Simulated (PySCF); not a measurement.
One of the candidates below gave these computed data.

All candidates are C5H8O2S.

| technique | computed result |
| --- | --- |
| UV, strongest line | among the 6 lowest singlet transitions: S3 at 5.65 eV (219 nm, f = 0.056) [TDDFT PBE0/def2-SVPD] |
| UV, first state | lowest singlet excitation: 4.94 eV (251 nm, f = 0.022) [TDDFT PBE0/def2-SVPD] |
| Rotational structure | rotational constants A, B, C: 2.706, 1.715, 1.131 GHz [GFN2-xTB] |
| 1H NMR | chemical shifts (computed TMS as zero) by class: 5.34 (1 H), 4.25 (3 H), 3.84 (1 H), 2.95 (1 H), 2.82 (1 H), 2.59 (1 H) ppm [GIAO PBE0/pcSseg-1] |
| NMR, other nuclei | isotropic shieldings of nuclei other than C and H, by class: 237 (1 O), 252 (1 O), 119 (1 S) ppm [GIAO PBE0/pcSseg-1] |
| 13C NMR | chemical shifts (computed TMS as zero) by class: 171.8 (1 C), 107.5 (1 C), 64.6 (1 C), 60.4 (1 C), 28.7 (1 C) ppm [GIAO PBE0/pcSseg-1] |
| Polarisability | 86.0 au [PBE0/def2-SVPD] |
| Triplet | lowest triplet excitation (Tamm–Dancoff): 3.80 eV [TDA PBE0/def2-SVPD] |
| Dipole | 2.77 D [PBE0/def2-SVPD] |

Electronic properties: PySCF, gas phase, density fitting. Levels stand in brackets. The structure is a single GFN2-xTB conformer in the gas phase; no vibrational or solvent corrections. NMR classes are plain means over equivalent atoms (diastereotopic ones count apart unless rotation or inversion swaps them), as if these changed places fast.

Question: Which candidate is it?
A. `COC1=CCC[S@@]1=O`
B. `C=CSCOC(C)=O`
C. `C=C/C=C/S(C)(=O)=O`

Answer: A. It is `COC1=CCC[S@@]1=O`. Numbering: `[CH3:1][O:2][C:3]1=[CH:4][CH2:5][CH2:6][S@@:7]1=[O:8]`. 5 carbons fall into 5 classes; from least to most shielded: vinylic carbon bearing oxygen [C3] (171.8 ppm), alkene CH carbon [C4] (107.5 ppm), ring sp3 carbon bound to sulfur [C6] (64.6 ppm), methoxy carbon [C1] (60.4 ppm), allylic carbon [C5] (28.7 ppm). Hydrogen classes from least to most shielded: 1 H on an alkene CH carbon, C4 (5.34 ppm), 3 H on a methoxy carbon, C1 (4.25 ppm, a mean of values up to 0.9 ppm apart in this geometry), 1 H on an sp3 carbon bound to sulfur, C6 (3.84 ppm), 1 H on an sp3 carbon bound to sulfur, C6 (2.95 ppm), 1 H on an allylic carbon, C5 (2.82 ppm), 1 H on an allylic carbon, C5 (2.59 ppm). The other shieldings belong to: 237 ppm, ether oxygen [O2]; 252 ppm, sulfinyl oxygen [O8]; 119 ppm, sulfinyl sulfur [S7]. S1 is mainly HOMO→LUMO (weight 0.74); the largest Löwdin shares of the orbital it empties are 0.21 on the sulfinyl oxygen, 0.21 on the sulfinyl sulfur, 0.18 on the alkene CH carbon and 0.12 on the ether oxygen, of the orbital it fills 0.25 on the sulfinyl sulfur, 0.23 on the alkene CH carbon, 0.21 on the vinylic carbon bearing oxygen and 0.06 on the sulfinyl oxygen. The optimised geometry has point group C1 and is an asymmetric top.

The others, at the same levels:
- `C=C/C=C/S(C)(=O)=O` fails: its computed 13C shifts are 150.2 (1 C), 141.0 (1 C), 140.7 (1 C), 137.0 (1 C), 49.8 (1 C) ppm, 1H shifts are 7.28 (1 H), 6.73 (1 H), 6.27 (1 H), 6.11 (1 H), 6.03 (1 H), 2.58 (3 H) ppm and rotational constant A is 4.128 GHz (against 2.706 GHz).
- `C=CSCOC(C)=O` fails: its computed 13C shifts are 174.8 (1 C), 141.4 (1 C), 113.5 (1 C), 66.8 (1 C), 22.8 (1 C) ppm, 1H shifts are 6.51 (1 H), 5.65 (2 H), 5.64 (1 H), 5.51 (1 H), 2.13 (3 H) ppm and lowest singlet excitation is 5.30 eV (234 nm, f = 0.003) (against 4.94 eV).

Each candidate is one conformer, not necessarily the lowest. Dipoles, sizes and rotational constants follow the conformer. The torsions of the flexible species, by atom-mapped SMILES:
- `[CH3:1][O:2][C:3]1=[CH:4][CH2:5][CH2:6][S@@:7]1=[O:8]`: C1–O2–C3–C4 172°
- `[CH2:1]=[CH:2]/[CH:3]=[CH:4]/[S:5]([CH3:6])(=[O:7])=[O:8]`: C1–C2–C3–C4 -179°, C3–C4–S5–C6 109°
- `[CH2:1]=[CH:2][S:3][CH2:4][O:5][C:6]([CH3:7])=[O:8]`: C1–C2–S3–C4 -10°, C2–S3–C4–O5 71°, S3–C4–O5–C6 96°, C4–O5–C6–C7 -179°

Wall-clock times with 16 atoms in the input: PBE0/pcSseg-1 NMR shielding (3 runs), 23 to 94 s each; TDDFT PBE0/def2-SVPD (2 runs), 34 s to 2.2 min each. They ran on one thread of Arm Neoverse V2 (where recorded). This isn't a like-for-like benchmark. Some hosts were shared with other jobs, which can slow a run.
